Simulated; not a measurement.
The numbers below are computed, except where a source is named.
All-electron atom: C III in [He] 2s2.

Level of theory: non-relativistic Kohn-Sham, r2SCAN, spin-polarised, spherical densities, point nucleus; meta-GGA in the generalised Kohn-Sham scheme (a radial shooting solver on a logarithmic mesh with Libxc functionals).

Energy parts (eV):
| part | energy |
|---|---|
| total | -992.870 |
| kinetic | 990.644 |
| electron-nucleus | -2191.400 |
| Hartree | 327.354 |
| exchange-correlation | -119.469 |

Orbitals (lengths in bohr, moments of r in powers of bohr; <r^-3> diverges for s and p1/2; r(max) is where P^2 peaks; r(90%) holds 90 % of the orbital's charge):
orbital	occ.	eigenvalue (eV)	<r^4>	<r^-3>	r(max)	r(90%)
1s	2	-312.3207	0.02532	-	0.1741	0.482
2s	2	-40.6680	8.364	-	1.131	2.11

The highest occupied level is 2s at -40.668 eV. Virial ratio -V/T = 2.00225. Summed over all electrons, <r^2> = 4.588 bohr^2, which gives a Langevin (diamagnetic) susceptibility term of -3.63 x 10^-6 cm^3/mol. The density falls to 0.001 e/bohr^3 at r = 2.79 bohr.

Cost: the run behind this took 0.05 s (wall time) on one thread (processor not recorded).
